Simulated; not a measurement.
Species: the cadmium ion Cd+. Configuration: [Ar] 3d10 4s2 4p5.75 4d10 5s1 5p0.25 (fractional occupations, a model configuration). All-electron calculation, Dirac Kohn-Sham, BLYP, spin-unpolarised, spherical densities, finite nucleus; open shells fill j = l - 1/2 first; Fermi nuclear charge, rms radius 4.6087 fm. Program: a radial shooting solver on a logarithmic mesh with Libxc functionals.

Radial electron density D(r) = 4 pi r^2 rho(r):

r (bohr),D(r) (e/bohr)
0.002942,8.493
0.003398,10.65
0.003956,13.41
0.004568,16.56
0.005318,20.49
0.006142,24.80
0.00715,29.94
0.008258,35.27
0.009537,40.89
0.0111,46.86
0.01282,52.19
0.01493,57.00
0.01724,60.32
0.02007,62.13
0.02318,62.05
0.02677,60.38
0.03116,57.55
0.03599,54.89
0.0419,53.50
0.04838,54.68
0.05633,59.10
0.06505,65.61
0.07513,72.52
0.08746,77.42
0.101,77.48
0.1176,72.07
0.1358,63.75
0.1581,55.82
0.1826,52.88
0.2109,55.40
0.2455,60.83
0.2835,63.21
0.33,58.32
0.3811,46.90
0.4437,32.55
0.5124,22.33
0.5918,18.08
0.689,18.60
0.7957,20.13
0.9263,19.68
1.07,16.77
1.245,12.37
1.438,8.395
1.661,5.345
1.934,3.207
2.233,1.956
2.6,1.150
3.002,0.6787
3.495,0.3680
4.037,0.1895
4.662,0.08736
5.427,0.03321
6.268,0.01128
7.297,0.002982
8.427,0.0006871
9.81,0.0001126

D(r) has 4 maxima, at r = 0.0214, 0.0940, 0.279, 0.841 bohr, and minima at 0.0422, 0.183, 0.621 bohr, inside which lie 2.03, 11.17, 29.04 electrons.

The calculation behind this took 0.13 s on one thread (processor not recorded).
